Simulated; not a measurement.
Consider the substitution at a C–Si bond: `FCOC[SiH3]` + NH₃ → `NCOCF` + SiH₄.

Calculated with an electronic-structure code (gas phase, PBE0-D4/def2-TZVP geometries, no zero-point term in ΔE). CCSD(T)/CBS is the MP2 limit (def2-TZVPP, def2-QZVPP) plus CCSD(T) − MP2 in def2-TZVPP, frozen cores. This one scheme is used for every species. DFT in def2-TZVPP. B3LYP here is the variant with VWN-RPA as its local correlation; programs differ in this. One conformer a species, not always the lowest.

`FCOC[SiH3]`:

```xyz
12

F     1.939    0.259    0.143
C     1.212    1.033   -0.752
O     0.192    0.320   -1.298
C    -0.903    0.069   -0.421
Si   -0.581   -1.147    1.009
H     1.888    1.320   -1.559
H     0.859    1.904   -0.185
H    -1.687   -0.357   -1.052
H    -1.293    1.020   -0.030
H     0.157   -2.336    0.517
H    -1.926   -1.569    1.492
H     0.145   -0.515    2.137
```

NH₃:

```xyz
4

N     0.196    0.198   -0.043
H     0.292   -0.572   -0.694
H     0.253   -0.193    0.890
H    -0.740    0.567   -0.154
```

`NCOCF`:

```xyz
11

N     0.629    0.414    1.825
C    -0.082   -0.162    0.751
O     0.402    0.307   -0.521
C    -0.356   -0.081   -1.583
F    -0.200   -1.433   -1.847
H     0.575    1.424    1.813
H     1.603    0.142    1.818
H     0.018   -1.250    0.786
H    -1.146    0.099    0.824
H    -0.011    0.468   -2.461
H    -1.430    0.072   -1.406
```

SiH₄:

```xyz
5

Si    0.000    0.000    0.000
H    -0.446   -0.328    1.378
H    -0.883    1.050   -0.568
H    -0.071   -1.218   -0.846
H     1.399    0.496    0.037
```

**Question.** Is it downhill or uphill in electronic energy at CCSD(T)/CBS, and by how much? (An estimate is asked.)

**Answer.** The calculation gave: Uphill: ΔE = +22.3 kJ/mol.

**Question.** What do these levels give: ωB97X-V, B3LYP, HF/def2-TZVPP, SCS-MP2/def2-TZVPP, SCS-MP2/def2-QZVPP, CCSD/CBS(def2)? (Estimate.)

**Answer.** Computed: ωB97X-V 15.8, B3LYP 12.5, HF/def2-TZVPP 3.3, SCS-MP2/def2-TZVPP 16.4, SCS-MP2/def2-QZVPP 19.1, CCSD/CBS(def2) 20.8 kJ/mol.

Largest T1 diagnostic among the species: 0.012.

In def2-TZVPP, CCSD(T) changes the Hartree–Fock value by +14.5 kJ/mol (the triples alone add +1.5 kJ/mol) and MP2 changes it by +16.9 kJ/mol. The D4 term adds +6.0 kJ/mol with B3LYP and +3.3 kJ/mol with PBE0; it sums over pairs of atoms, weighted by their polarisabilities, and B3LYP, whose exchange is more repulsive, gets the larger term.

Wall-clock times of runs on species here (4 to 12 atoms): PBE0-D4/def2-TZVPP single point (4 runs), 0.45 to 4 s each on 2 to 4 threads; wB97X-V/def2-TZVPP single point (4 runs), 1.9 to 9.5 s each on 2 to 4 threads; PBE0-D4/def2-TZVP vibrational analysis (2 runs), 7.5 to 9 s each on 2 threads; CCSD(T)/def2-QZVPP single point (2 runs), 10 to 12 s each on 2 threads; MP2/def2-QZVPP single point (2 runs), 14 to 44 s each on 4 threads; CCSD(T)/def2-TZVPP single point (4 runs), 1 s to 3.9 min each on 2 to 4 threads. They ran on various AMD EPYC, Arm Neoverse and Intel Xeon processors (where recorded). Some hosts were shared, so the times are rough. The program was a development build.
